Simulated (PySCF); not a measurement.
Mayer bond orders and bond lengths

Compound: C5H9NO2Si.
Atom-mapped SMILES: `[OH:1][C@H:2]([CH2:3][SiH3:4])[c:5]1[n:6][cH:7][cH:8][o:9]1` (hydrogens: H10 on O1; H11 on C2; H12, H13 on C3; H14, H15, H16 on Si4; H17 on C7; H18 on C8)

Geometry (GFN2-xTB, Å), atoms numbered from 1 in this order:
```
atom  x, y, z in Å
O1    -0.600   -2.246    0.957
C2    -0.751   -0.917    0.528
C3    -1.331   -0.826   -0.891
Si4   -1.538    0.961   -1.510
C5     0.555   -0.198    0.560
N6     1.712   -0.717    0.292
C7     2.597    0.319    0.383
C8     1.912    1.444    0.706
O9     0.604    1.117    0.822
H10    0.179   -2.614    0.521
H11   -1.438   -0.443    1.237
H12   -0.670   -1.380   -1.562
H13   -2.288   -1.348   -0.890
H14   -0.241    1.512   -1.908
H15   -2.414    0.926   -2.681
H16   -2.132    1.782   -0.455
H17    3.643    0.172    0.211
H18    2.194    2.461    0.876
```

Bond orders from the PBE0/pcSseg-1 density (PySCF). Isolated species at its GFN2-xTB geometry (one conformer only).

Question: Where do the orders between heavy atoms depart from those drawn in the SMILES?

Answer: The largest departure is 0.449, at C8–O9 (drawn aromatic, 1.051), counting aromatic bonds as 1.5. The bonds drawn aromatic range from 1.05 to 1.66.

Question: Set the Mayer orders of the bonds between heavy atoms beside their lengths.

Answer: 
| bond | drawn as | length (Å) | Mayer order |
| --- | --- | --- | --- |
| O1–C2 | single | 1.404 | 0.972 |
| C2–C3 | single | 1.535 | 1.003 |
| C3–Si4 | single | 1.903 | 0.899 |
| C2–C5 | single | 1.491 | 0.962 |
| C5–N6 | aromatic | 1.296 | 1.645 |
| N6–C7 | aromatic | 1.366 | 1.280 |
| C7–C8 | aromatic | 1.356 | 1.655 |
| C8–O9 | aromatic | 1.353 | 1.051 |
| O9–C5 | aromatic | 1.341 | 1.056 |

Bonds between the same two heavy elements. C–O: lowest O1–C2 (0.972, 1.404 Å), highest O9–C5 (1.056, 1.341 Å). C–C: lowest C2–C5 (0.962, 1.491 Å), highest C7–C8 (1.655, 1.356 Å); in 1 of the 3 pairs the longer bond (by over 0.003 Å) has the higher order (by 0.02 or more). C–N: lowest N6–C7 (1.280, 1.366 Å), highest C5–N6 (1.645, 1.296 Å).

Question: And the bonds to hydrogen?

Answer: H–O: 0.94 (1 bond); C–H: 0.93 to 0.99 (5 bonds); H–Si: 0.94 to 0.95 (3 bonds).

Question: Sum the orders of all bonds at each heavy atom with more than one neighbour and set the sums beside the valence in the SMILES.

Answer: O1 1.914 (drawn 2), C2 3.865 (drawn 4), C3 3.785 (drawn 4), Si4 3.734 (drawn 4), C5 3.663 (drawn 4), N6 2.925 (drawn 3), C7 3.922 (drawn 4), C8 3.691 (drawn 4), O9 2.107 (drawn 2). Orders between atoms that aren't bonded are not in these sums.

The Mayer order sums products of elements of PS (density times overlap matrix) between the two atoms' basis functions, so it depends on the basis set.

Timing: the PBE0/pcSseg-1 NMR shielding run behind this (18 atoms in its input) took 27 s of wall time on one thread of AMD EPYC 9B45, with a peak memory of 0.9 GiB. The host was shared, so the time is rough.
